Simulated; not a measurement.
Reactions of `C[CH2][In]([F])[Cl]`.

Program: an electronic-structure code. Geometries: PBE0-D4/def2-TZVP. ΔE: electronic, gas phase. CBS: MP2 limit from def2 TZ/QZ plus the TZ coupled-cluster correction, frozen cores. This one scheme is used for every species, atoms too. Open shells (•) are unrestricted, without spin–orbit coupling. Spin–orbit coupling would lower the free atoms: a little for C, Cl, F; strongly for In. Elements past krypton have def2 core potentials. Bonds to In, Se are less sure, by a few kJ/mol each and by 10 to 20 or more in all where they break to atoms, as the def2 sets lack core-valence functions. Scalar relativity is left out up to krypton. One conformer a species, not always the lowest.

(1) Order these by ΔE at CCSD(T)/CBS, lowest first. (Estimate.)
A. `C[CH2][In]([F])[Cl]` + `OB(O)O` → `COB(O)O` + `[CH3][In]([F])[Cl]`
B. `C[CH2][In]([F])[Cl]` + H–F → `[F][In]([F])[Cl]` + `CC`
C. `C[CH2][In]([F])[Cl]` + H₂Se → `[F][In]([Cl])[SeH]` + `CC`
D. `C[CH2][In]([F])[Cl]` + `CC` → `C[CH2][In]([F])[CH2]C` + HCl
E. `C[CH2][In]([F])[Cl]` → 2 C• + Cl• + F• + 5 H• + In•
F. `C[CH2][In]([F])[Cl]` + `FC=C=S` → `C[CH2][In]([F])[F]` + `S=C=CCl`
G. `C[CH2][In]([F])[Cl]` → `[CH3][In]([F])[Cl]` + `[CH2]` (triplet)
H. `C[CH2][In]([F])[Cl]` + H₂S → `C[CH2][In]([F])[SH]` + HCl

Largest T1 diagnostic: 0.016, for `[F][In]([F])[Cl]`.

## Answers

(1) C (-118.2 kJ/mol), B (-40.5 kJ/mol), F (+12.0 kJ/mol), H (+26.9 kJ/mol), A (+44.5 kJ/mol), D (+140.8 kJ/mol), G (+424.5 kJ/mol), E (+3511.8 kJ/mol).

Wall-clock times of runs on species here (2 to 16 atoms): PBE0-D4/def2-TZVP relaxation (17 runs), 0.6 s to 4.1 min each on 2 to 4 threads, plus one NVIDIA H100 GPU for one of the runs; PBE0-D4/def2-TZVP vibrational analysis (16 runs), 1.2 s to 6.2 min each on 2 to 4 threads, plus one NVIDIA H100 GPU for one of the runs. They ran on various AMD EPYC and Arm Neoverse processors (where recorded). Some hosts and some GPUs were shared, and the program was a development build.
